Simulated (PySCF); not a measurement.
## NaAt and its ions

RHF; PySCF, scalar-relativistic core potentials, basis sets Na cc-pVDZ, At cc-pVDZ-PP with ECP60. Neutral (RHF): singlet (closed shell), Re = 2.846 Å, ωe = 232 cm⁻¹, De = 2.15 eV, HOMO -7.72 eV, LUMO -0.54 eV.

NaAt⁺ (UHF): doublet (π ↑), Re = 3.301 Å, ωe = 116 cm⁻¹. The energies at the minima are -423.28564 hartree for NaAt and -423.03979 for NaAt⁺.

(1) Work out the adiabatic ionisation energy, without and with harmonic zero-point energies (1 hartree = 27.2114 eV, 1 eV = 8065.5 cm⁻¹), and the change of the bond length.

Spin–orbit coupling is left out, which matters for elements this heavy, above all for dissociation energies. Where the molecule has an RHF reference, its open-shell atoms are computed with UHF. Hartree–Fock leaves out correlation, which carries a large part of most bond energies and some tenths to 1 eV of ionisation energies. States were picked by a PBE0 search and need not be the measured ground states.

Neutral and ion stand on different kinds of reference determinant, which adds to the error of the difference.

Results:

(1) At HF: 0.24585 hartree = 6.690 eV between the minima; the zero-point term (116.0 − 232.0)/2 cm⁻¹ = -0.007 eV makes it 6.683 eV. Re changes by +45.5 pm against the neutral. Minus the HOMO energy is 7.72 eV, +1.03 eV from the value between the minima; Hartree–Fock orbital energies leave out relaxation and correlation. The electron leaves a π orbital, and the ion is left as a loose complex of an ion and an atom.
